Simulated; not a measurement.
Someone proposes this structure and relaxes it. Ga(Me)2(NH2), ligands placed rigidly round Ga1: trigonal planar.

```xyz
12

Ga    -0.1182    -0.1879     0.0106
C      1.9159    -0.1879     0.0106
H      2.3034     0.8162    -0.1779
H      2.3132    -0.8562    -0.7563
H      2.2952    -0.5135     0.9818
C     -1.1350     1.5732     0.0106
H     -0.8764     2.1679    -0.8686
H     -0.8878     2.1612     0.8976
H     -2.2147     1.4048    -0.0055
N     -1.0319    -1.7706     0.0106
H     -0.6889    -2.6390     0.4029
H     -1.8749    -1.9681    -0.5164
```
Charge 0, spin multiplicity 1.

Problem. Describe the outcome of relaxing it with PBE0/def2-TZVP, restricted as run.

Solution. After 25 energy evaluations the energy has fallen by 22.63 kJ/mol and the intended bonds are there, in a shape that is trigonal planar. The end point (C1): minimum.

Final geometry:
Bond lengths (Å): Ga1–C2 1.968, Ga1–C6 1.968, Ga1–N10 1.825, C2–H3 1.092, C2–H4 1.091, C2–H5 1.094, C6–H7 1.093, C6–H8 1.093, C6–H9 1.091, N10–H11 1.006, N10–H12 1.006; angles (°): C2–Ga1–C6 126.2, C2–Ga1–N10 116.9, C6–Ga1–N10 117.0, Ga1–C2–H3 111.2, Ga1–C2–H4 111.6, Ga1–C2–H5 110.2, H3–C2–H4 108.5, H3–C2–H5 107.2, H4–C2–H5 107.9, Ga1–C6–H7 110.4, Ga1–C6–H8 110.8, Ga1–C6–H9 111.8, H7–C6–H8 107.1, H7–C6–H9 108.2, H8–C6–H9 108.4, Ga1–N10–H11 124.3, Ga1–N10–H12 124.2, H11–N10–H12 111.5.

Bonds are judged by distance (1.2 times the sum of covalent radii, 1.32 for bridging hydrogen, 1.5 where pieces are held stiffly; atoms across a flat four-ring of two O, N, S or halogen bridges, and doubly bridged s-block atoms, are not joined).
